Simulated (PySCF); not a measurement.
NMR parameters of Ge6H6 prismane

Ge6H6 prismane, Ge6H6, point group D3h.

Geometry:
| atom | x (Å) | y (Å) | z (Å) |
| --- | --- | --- | --- |
| Ge1 | 0.634 | 1.480 | -0.978 |
| H2 | 1.146 | 2.697 | -1.787 |
| Ge3 | 0.228 | 1.187 | 1.448 |
| H4 | 0.411 | 2.171 | 2.629 |
| Ge5 | -1.634 | 0.908 | -0.165 |
| H6 | -2.982 | 1.657 | -0.304 |
| Ge7 | -1.102 | -1.489 | -0.357 |
| H8 | -2.008 | -2.710 | -0.650 |
| Ge9 | 1.165 | -0.916 | -1.177 |
| H10 | 2.123 | -1.665 | -2.135 |
| Ge11 | 0.763 | -1.208 | 1.250 |
| H12 | 1.371 | -2.195 | 2.276 |

GIAO calculations in PySCF 2.14 on the PBE0-D3(BJ)/def2-SVP structure: isolated species, non-relativistic, equivalent atoms averaged; basis pcSseg-1 (pcSseg-2 on Ge).

Question: Give the isotropic shieldings (ppm) with B3LYP, PBE, PBE0.

Answer: 
| atoms | environment | B3LYP | PBE | PBE0 |
| --- | --- | --- | --- | --- |
| Ge1/Ge3/Ge5/Ge7/Ge9/Ge11 | germanium bonded to 3 Ge, H | 1313 | 1306 | 1405 |
| H2/H4/H6/H8/H10/H12 | hydrogen on a germanium bonded to 3 Ge | 24.40 | 23.85 | 24.49 |
| HOMO–LUMO gap (eV) | – | 4.43 | 3.19 | 4.74 |

Question: And the chemical shifts, against references computed in the same way?

Answer: 
```tsv
atoms	nucleus, reference	B3LYP	PBE	PBE0
H2/H4/H6/H8/H10/H12	1H, TMS	6.98	7.35	6.77
```

Question: Which part of the shielding of Ge1/Ge3/Ge5/Ge7/Ge9/Ge11 depends on the functional?

Answer: Diamagnetic: B3LYP 2761, PBE 2761, PBE0 2761 ppm; paramagnetic: B3LYP -1447, PBE -1455, PBE0 -1356 ppm. The diamagnetic part, set mainly by inner electrons, hardly moves; the paramagnetic part goes with low-lying magnetically allowed excitations and carries the spread.

Relativistic effects, spin–orbit coupling among them, are left out; they matter for Ge and for the light atoms bonded to it.

Wall time of the runs with 12 atoms in the input: PBE/pcSseg-1 Ge:pcSseg-2 NMR shielding, 92 s; B3LYP/pcSseg-1 Ge:pcSseg-2 NMR shielding, 96 s; PBE0/pcSseg-1 Ge:pcSseg-2 NMR shielding, 2.1 min. They ran on 2 threads of Intel Xeon 6975P-C. The times give a sense of scale, and aren't a controlled comparison. The hosts were shared, so the times are rough.
